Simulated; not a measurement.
Two members of one family (Series W(S)2X2), computed with an electronic-structure code in the gas phase; def2 core potentials for W, no spin–orbit coupling. Names give formal oxidation states. A dash marks a value that wasn't run or was left out as unsound. The structures are stationary points that may keep the symmetry of their start. Remarks come from the PBE and PBE0 runs and from stability tests at other levels; not every state was tested. HOMO above LUMO (over both spins in singlets and doublets, within one spin in higher multiplets; at PBE or PBE0), or a gap under 0.15 eV within one spin, warns that the state may not be the lowest or that an electron is smeared out.

First: WS2(NH2)2 (singlet, charge 0, PBE-D4/def2-SVP geometry).

| atom | x (Å) | y (Å) | z (Å) |
| --- | --- | --- | --- |
| W1 | -0.421 | -0.447 | 0.084 |
| S2 | -1.795 | -1.070 | -1.459 |
| S3 | -0.640 | -1.517 | 1.946 |
| N4 | -0.742 | 1.440 | 0.440 |
| H5 | -0.551 | 1.898 | 1.337 |
| H6 | -1.091 | 2.107 | -0.255 |
| N7 | 1.387 | -0.754 | -0.569 |
| H8 | 1.657 | -0.723 | -1.558 |
| H9 | 2.196 | -0.932 | 0.034 |

| level | HOMO (eV) | LUMO (eV) | gap (eV) | vertical IE (eV) | vertical triplet (eV) |
| --- | --- | --- | --- | --- | --- |
| PBE-D4/def2-SVP | -5.86 | -3.14 | 2.72 | – | – |
| PBE-D4/def2-TZVP | -5.93 | -3.23 | 2.70 | 8.60 | 2.62 |
| r2SCAN-D4/def2-TZVP | -6.21 | -3.22 | 2.99 | 8.77 | 2.62 |
| B97M-V/def2-TZVP | -6.25 | -3.14 | 3.11 | – | – |
| PBE0-D4/def2-TZVP | -7.05 | -2.58 | 4.46 | 8.87 | 2.51 |

Metal–donor distances: 2 × S 2.16 Å, 2 × N 1.95 Å. Remarks: gap within one spin near zero at PBE or PBE0 (+1 doublet), gap within one spin near zero at PBE or PBE0 (triplet).

Second: WS2(SMe)2 (singlet, charge 0, PBE-D4/def2-SVP geometry).

Cartesian coordinates in Å:
```
W 1.2589 -0.7916 0.8041
S 0.6295 -2.3052 -0.5979
S 2.8954 -1.4144 2.0435
S -0.5081 -0.3257 2.2369
C -1.9850 -0.2865 1.1377
H -1.8962 0.5083 0.3742
H -2.8543 -0.0667 1.7869
H -2.1140 -1.2687 0.6436
S 1.9962 1.0580 -0.3910
C 0.8131 1.1927 -1.7959
H 0.9091 0.3055 -2.4503
H 1.0855 2.1109 -2.3511
H -0.2301 1.2833 -1.4407
```

Problem. What does the change do? Estimate second minus first.

Solution. 
```json
{"level": "PBE-D4/def2-SVP", "Δ HOMO (eV)": "-0.25", "Δ LUMO (eV)": "-0.49", "Δ gap (eV)": "-0.24", "Δ vertical IE (eV)": "–", "Δ vertical triplet (eV)": "–"}
{"level": "PBE-D4/def2-TZVP", "Δ HOMO (eV)": "-0.17", "Δ LUMO (eV)": "-0.43", "Δ gap (eV)": "-0.26", "Δ vertical IE (eV)": "-0.16", "Δ vertical triplet (eV)": "-0.22"}
{"level": "r2SCAN-D4/def2-TZVP", "Δ HOMO (eV)": "-0.16", "Δ LUMO (eV)": "-0.45", "Δ gap (eV)": "-0.29", "Δ vertical IE (eV)": "–", "Δ vertical triplet (eV)": "-0.20"}
{"level": "B97M-V/def2-TZVP", "Δ HOMO (eV)": "-0.19", "Δ LUMO (eV)": "-0.46", "Δ gap (eV)": "-0.27", "Δ vertical IE (eV)": "–", "Δ vertical triplet (eV)": "–"}
{"level": "PBE0-D4/def2-TZVP", "Δ HOMO (eV)": "-0.11", "Δ LUMO (eV)": "-0.46", "Δ gap (eV)": "-0.35", "Δ vertical IE (eV)": "-0.16", "Δ vertical triplet (eV)": "-0.12"}
```

Metal–donor distances: 4 × S 2.15 to 2.32 Å. Remarks: restricted SCF unstable in HF, gap within one spin near zero at PBE or PBE0 (+1 doublet), gap within one spin near zero at PBE or PBE0 (triplet).

Wall time of the runs with 9 to 13 atoms in the input: PBE-D4/def2-SVP single point (2 runs), 1 to 3.5 s each on 2 to 4 threads; B97M-V/def2-TZVP single point (2 runs), 4.4 to 7.5 s each on 2 to 4 threads, plus one NVIDIA H100 GPU for one of the runs; PBE-D4/def2-TZVP single point (6 runs), 1.7 to 11 s each on 2 to 4 threads, plus one NVIDIA H100 GPU for 3 of the runs; PBE0-D4/def2-TZVP single point (6 runs), 3.7 to 16 s each on 2 to 4 threads, plus one NVIDIA H100 GPU for 3 of the runs; r2SCAN-D4/def2-TZVP single point (5 runs), 4.4 to 39 s each on 2 to 4 threads, plus one NVIDIA H100 GPU for 2 of the runs; PBE-D4/def2-SVP relaxation (2 runs), 6 s to 1.9 min each on 2 to 4 threads. They ran on 2 to 4 threads of AMD EPYC 7R13 or Arm Neoverse V2, plus one NVIDIA H100 GPU for 9 of the runs. Launch command of the longest: `dft run in.yaml --threads 2 --pin off --events-out ev --progress --plain --max-ram 32768MiB --backend cpu`. This isn't a like-for-like benchmark. The hosts and some GPUs were shared with other jobs. The program was a development build.
